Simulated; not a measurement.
Two members of one family (C nanocrystals, cubic, H-capped), computed with an electronic-structure code in the gas phase. A negative affinity means that the extra electron isn't bound at that geometry and level; within about 0.2 eV of zero the sign isn't settled. Binding counts from free atoms in the multiplicity of their measured ground term, without zero-point energy. Sets without diffuse functions give affinities that are too small. A dash marks a value that wasn't run or was left out as unsound. The structures are stationary points that may keep the symmetry of their start. Remarks come from the PBE and PBE0 runs and from stability tests at other levels; not every state was tested. A HOMO above zero means that the electron is unbound at that level and held by the basis, or that self-interaction error raises the level; the energy of removing that electron tells which. HOMO above LUMO (over both spins in singlets and doublets, within one spin in higher multiplets; at PBE or PBE0), or a gap under 0.15 eV within one spin, warns that the state may not be the lowest or that an electron is smeared out.

First: C44H42 (singlet, charge 0, r2SCAN-D4/def2-SVP geometry).

```xyz
86

C     2.059    1.993    2.261
C     1.335   -0.162    3.393
C    -0.165    0.950    1.704
C     3.225   -0.190    1.697
C    -1.669    2.031    0.004
C     0.564    3.080    0.578
C     1.727    0.922    0.007
C     0.217    2.003   -1.689
C    -2.378   -0.086    1.116
C    -0.868   -1.193    2.821
C     1.004   -1.235    1.140
C    -1.213   -2.265    0.553
C    -3.890    0.998   -0.582
C    -2.021    0.957   -2.269
C    -2.731   -1.162   -1.156
C    -0.512   -0.127   -0.570
C     1.363   -0.142   -2.242
C     0.643   -2.292   -1.112
C    -0.873   -1.189   -2.823
C     2.878   -1.248   -0.540
C    -0.141    0.943   -3.944
C    -1.574   -3.331   -1.699
C     1.574    3.331    1.699
C     0.141   -0.943    3.943
C    -0.643    2.292    1.112
C    -1.363    0.142    2.242
C    -2.878    1.248    0.540
C     0.873    1.189    2.823
C     2.731    1.162    1.156
C     2.021   -0.957    2.269
C     0.512    0.127    0.569
C     3.890   -0.998    0.582
C    -1.004    1.235   -1.140
C     1.213    2.265   -0.553
C     2.379    0.087   -1.115
C     0.868    1.193   -2.821
C    -1.727   -0.922   -0.007
C    -0.217   -2.003    1.689
C     1.669   -2.031   -0.004
C    -0.564   -3.080   -0.578
C    -3.225    0.190   -1.698
C    -1.337    0.162   -3.392
C    -2.059   -1.993   -2.261
C     0.165   -0.950   -1.704
H     2.789    2.167    3.074
H     2.071    0.023    4.199
H     3.951   -0.006    2.512
H    -2.015    3.001   -0.406
H     0.210    4.044    0.166
H    -0.137    2.973   -2.091
H    -3.241   -0.657    1.515
H    -1.735   -1.758    3.212
H    -2.080   -2.827    0.955
H    -4.259    1.961   -0.979
H    -4.765    0.452   -0.187
H    -2.367    1.930   -2.670
H    -3.593   -1.728   -0.749
H     1.846   -0.733   -3.048
H     1.128   -2.874   -1.923
H    -0.385   -1.776   -3.628
H     3.352   -1.833   -1.351
H    -0.482    1.905   -4.369
H     0.336    0.376   -4.764
H    -2.432   -3.912   -1.315
H    -1.108   -3.932   -2.501
H     1.109    3.932    2.501
H     2.431    3.912    1.313
H    -0.336   -0.376    4.764
H     0.482   -1.905    4.369
H    -1.128    2.874    1.923
H    -1.846    0.732    3.048
H    -3.352    1.833    1.351
H     0.385    1.776    3.627
H     3.593    1.728    0.749
H     2.367   -1.931    2.670
H     4.766   -0.451    0.187
H     4.260   -1.960    0.980
H     2.080    2.827   -0.955
H     3.241    0.657   -1.516
H     1.735    1.758   -3.212
H     0.137   -2.973    2.091
H     2.015   -3.001    0.406
H    -0.210   -4.044   -0.166
H    -3.951    0.006   -2.512
H    -2.071   -0.023   -4.199
H    -2.789   -2.167   -3.073
```

```csv
level,HOMO (eV),LUMO (eV),gap (eV),vertical IE (eV),vertical EA (eV),binding per atom (eV)
PBE-D4/def2-SVP,-5.25,0.20,5.46,7.02,-1.41,5.39
r2SCAN-D4/def2-SVP,-5.44,0.62,6.06,–,–,5.23
PBE0-D4/def2-SVP,-6.38,1.05,7.44,7.59,-1.91,5.32
```

Remarks: HOMO above zero (-1 doublet).

Second: C68H66 (singlet, charge 0, r2SCAN-D4/def2-SVP geometry).

Cartesian coordinates in Å:
```
C 2.019 -3.273 -1.398
C 1.991 -3.411 1.072
C 3.878 -2.223 -0.078
C -1.588 -2.950 -1.448
C -1.618 -3.091 1.074
C 0.291 -1.942 -0.105
C -3.274 -1.609 -0.128
C 2.194 -0.658 -3.833
C 2.211 -0.761 -1.300
C 0.306 -1.813 -2.656
C -1.360 -0.250 -3.851
C -1.387 -0.441 -1.323
C 0.538 0.736 -2.515
C -3.011 1.064 -2.558
C -1.114 2.245 -3.703
C 2.181 -0.903 1.259
C 2.104 -1.082 3.787
C 0.246 -2.097 2.445
C -1.417 -0.583 1.233
C -1.450 -0.674 3.767
C 0.477 0.452 2.593
C -3.071 0.777 2.589
C 4.060 0.300 0.065
C 2.402 1.776 -1.118
C 2.372 1.638 1.365
C 0.500 0.590 0.039
C -1.173 2.097 -1.176
C -1.203 1.956 1.373
C 0.742 3.096 0.182
C -3.103 0.900 0.013
C -2.898 3.394 0.154
C 0.762 3.251 -2.329
C -1.203 1.821 3.902
C 0.703 2.971 2.694
C -0.703 -2.971 -2.694
C 1.203 -1.821 -3.902
C -0.762 -3.251 2.329
C 2.898 -3.394 -0.154
C 1.203 -1.956 -1.373
C 1.173 -2.097 1.176
C 3.103 -0.900 -0.013
C -0.742 -3.096 -0.182
C -2.372 -1.638 -1.365
C -2.401 -1.776 1.118
C -0.500 -0.590 -0.039
C -4.060 -0.300 -0.065
C 3.071 -0.777 -2.589
C 1.450 0.674 -3.767
C 1.417 0.583 -1.233
C -0.477 -0.452 -2.593
C -2.104 1.082 -3.787
C -2.181 0.903 -1.259
C -0.246 2.097 -2.445
C 1.114 -2.245 3.703
C 3.011 -1.064 2.558
C 1.387 0.441 1.323
C 1.360 0.250 3.851
C -0.538 -0.736 2.515
C -2.211 0.761 1.300
C -2.194 0.658 3.833
C -0.306 1.813 2.656
C 3.274 1.609 0.128
C 1.618 3.091 -1.074
C 1.588 2.950 1.448
C -0.291 1.942 0.105
C -1.991 3.411 -1.072
C -2.019 3.273 1.398
C -3.878 2.223 0.078
H 1.354 -4.147 -1.446
H 2.646 -3.333 -2.298
H 1.325 -4.283 1.009
H 2.596 -3.571 1.974
H 4.554 -2.227 -0.948
H 4.533 -2.325 0.803
H -2.310 -3.790 -1.489
H -2.338 -3.929 1.005
H -3.977 -2.463 -0.184
H 2.838 -0.667 -4.731
H -2.096 -1.061 -3.951
H -0.756 -0.289 -4.767
H -3.735 0.245 -2.666
H -3.612 1.983 -2.533
H -0.479 2.277 -4.602
H -1.649 3.208 -3.687
H 2.727 -1.192 4.693
H -2.186 -1.490 3.758
H -0.868 -0.815 4.688
H -3.798 -0.048 2.588
H -3.672 1.694 2.652
H 4.736 0.301 -0.807
H 4.715 0.203 0.946
H 3.063 1.804 -1.997
H 3.013 1.567 2.256
H 0.222 4.065 0.229
H -3.460 4.344 0.201
H 1.402 3.285 -3.227
H 0.230 4.216 -2.310
H -0.590 1.753 4.815
H -1.739 2.781 3.980
H 1.321 2.905 3.604
H 0.170 3.934 2.769
H -0.170 -3.934 -2.769
H -1.321 -2.905 -3.604
H 1.739 -2.781 -3.980
H 0.590 -1.753 -4.815
H -0.230 -4.216 2.310
H -1.402 -3.285 3.227
H 3.460 -4.344 -0.201
H -0.222 -4.065 -0.229
H -3.013 -1.567 -2.256
H -3.063 -1.804 1.997
H -4.715 -0.203 -0.947
H -4.736 -0.301 0.807
H 3.672 -1.694 -2.652
H 3.798 0.048 -2.588
H 2.186 1.490 -3.758
H 0.868 0.815 -4.688
H -2.727 1.192 -4.693
H 1.649 -3.208 3.687
H 0.479 -2.277 4.602
H 3.611 -1.983 2.533
H 3.735 -0.245 2.666
H 2.096 1.061 3.951
H 0.756 0.289 4.767
H -2.838 0.667 4.731
H 3.977 2.463 0.184
H 2.338 3.929 -1.005
H 2.310 3.790 1.489
H -1.325 4.283 -1.009
H -2.596 3.571 -1.974
H -1.354 4.147 1.446
H -2.646 3.333 2.297
H -4.533 2.325 -0.803
H -4.554 2.227 0.948
```

Question: Estimate the same table for the second.

Answer: 
```
             level  HOMO (eV)  LUMO (eV)  gap (eV)  vertical IE (eV)  vertical EA (eV)  binding per atom (eV)
   PBE-D4/def2-SVP      -4.89       0.40      5.30              6.48             -1.45                   5.35
r2SCAN-D4/def2-SVP      -5.06       0.83      5.89                 –                 –                   5.20
  PBE0-D4/def2-SVP      -6.00       1.28      7.28              7.07             -2.02                   5.29
```

Remarks: gap within one spin near zero at PBE or PBE0 (+1 doublet), HOMO above zero (-1 doublet), gap within one spin near zero at PBE or PBE0 (-1 doublet).

Wall times with 86 to 134 atoms in the input: PBE-D4/def2-SVP single point (7 runs), 5.5 to 22 s each; r2SCAN-D4/def2-SVP single point (2 runs), 7.5 to 17 s each; PBE0-D4/def2-SVP single point (8 runs), 10 to 66 s each; r2SCAN-D4/def2-SVP relaxation (2 runs), 30 to 47 s each. They ran on one NVIDIA H100 GPU, with 4 to 11 threads of AMD EPYC 7R13. Launch command of the longest: `dft run in.yaml --threads 11 --pin off --events-out ev --progress --plain --max-ram 174080MiB --backend cuda --devices 0, --max-vram 75GiB`. This isn't a like-for-like benchmark. The hosts and some GPUs were shared with other jobs. The program was a development build.
